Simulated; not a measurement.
Reaction (formal exchange of groups at the Sn–Cl bond): `[CH3][SnH]([SiH3])[Cl]` + BH₃ → `[BH2][SnH]([CH3])[SiH3]` + HCl

Calculated with an electronic-structure code (gas phase, PBE0-D4/def2-TZVP geometries, no zero-point term in ΔE). CCSD(T)/CBS is the MP2 limit (def2-TZVPP, def2-QZVPP) plus CCSD(T) − MP2 in def2-TZVPP, frozen cores. This one scheme is used for every species. DFT in def2-TZVPP. def2 core potentials past Kr. For Sn outer-core shells are correlated without core-valence functions, which leaves a few kJ/mol of doubt a bond.

`[CH3][SnH]([SiH3])[Cl]`:

Z-matrix (Å, degrees):
```
C
Sn 1 2.134
H 1 1.089 2 109.4
H 1 1.091 2 110.1 3 -120.3
H 1 1.090 2 109.0 3 119.6
Si 2 2.564 1 115.9 3 53.9
Cl 2 2.354 1 104.7 3 -60.8
H 2 1.711 1 111.3 3 -173.2
H 6 1.485 2 109.0 1 -53.7
H 6 1.488 2 109.8 1 65.8
H 6 1.484 2 109.7 1 -174.0
```

BH₃:

Z-matrix (Å, degrees):
```
B
H 1 1.193
H 1 1.193 2 120.0
H 1 1.193 2 120.0 3 180.0
```

`[BH2][SnH]([CH3])[SiH3]`:

Cartesian coordinates in Å:
```
B 1.447 1.707 0.736
Sn -0.100 0.094 0.680
C 0.719 -1.887 0.492
Si -1.587 0.522 -1.380
H 2.496 1.569 0.178
H 1.228 2.752 1.272
H -1.127 0.121 2.054
H -0.086 -2.615 0.387
H 1.363 -1.938 -0.386
H 1.306 -2.133 1.377
H -2.650 -0.515 -1.474
H -0.771 0.464 -2.624
H -2.237 1.859 -1.313
```

HCl:

Cartesian coordinates in Å:
```
Cl -0.078 0.121 -0.623
H 0.078 -0.121 0.623
```

CCSD(T)/CBS gives +106.5 kJ/mol.

Problem. Another level gave +101.8 kJ/mol. Which?
A. r2SCAN-D4/def2-TZVPP
B. ωB97X-V/def2-TZVPP
C. HF/def2-TZVPP
D. CCSD/def2-TZVPP

Solution. D. CCSD/def2-TZVPP 101.8, HF/def2-TZVPP 133.8, r2SCAN-D4 107.1, ωB97X-V 111.7 kJ/mol.

Largest T1 diagnostic among the species: 0.013.

From PBE to PBE0 (25 % exact exchange), in def2-TZVPP and without D4, ΔE moves by +5.5 kJ/mol. In def2-TZVPP, CCSD(T) changes the Hartree–Fock value by −34.3 kJ/mol (the triples alone add −2.4 kJ/mol) and MP2 changes it by −28.2 kJ/mol.

CCSD(T)/CBS has its own doubt, a few kJ/mol and more with outer-core shells, so smaller differences from it don't rank the levels.

Wall times of runs on species here (2 to 13 atoms): PBE0-D4/def2-TZVPP single point (4 runs), 0.2 to 4.3 s each on 2 to 4 threads; r2SCAN-D4/def2-TZVPP single point (4 runs), 0.6 to 6.5 s each on 2 to 4 threads; PBE0-D4/def2-TZVP vibrational analysis (3 runs), 1.5 s to 3 min each on 2 to 4 threads; wB97X-V/def2-TZVPP single point (4 runs), 0.6 to 11 s each on 2 to 4 threads; MP2/def2-QZVPP single point (2 runs), 24 to 25 s each on 4 threads; CCSD(T)/def2-TZVPP single point (4 runs), 0.25 s to 4.6 min each on 2 to 4 threads. The processor was Intel Xeon Platinum 8559C (where recorded). Some hosts were shared, so the times are rough. The program was a development build.
